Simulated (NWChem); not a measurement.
```
         SMILES          formula  geometry optimised at
-  ------------  ---------------  ---------------------
A  [SH][Be][SH]           BeH2S2  PBE0-D3(BJ)/def2-TZVP
B    [Br][SnH3]           SnH3Br          PBE0/def2-SVP
C        O[SeH]            H2SeO          PBE0/def2-SVP
D  [SH][Pb][Br]  PbHSBr, singlet          PBE0/def2-SVP
```

Question: Rank by vertical ionisation energy (ΔSCF), lowest first, as NWChem gives it at B3LYP/def2-TZVP; def2 core potentials past Kr. Flexible species stand in one conformer each, which need not be the lowest.

Answer: D (9.26 eV), C (9.56 eV), A (9.81 eV), B (10.39 eV)
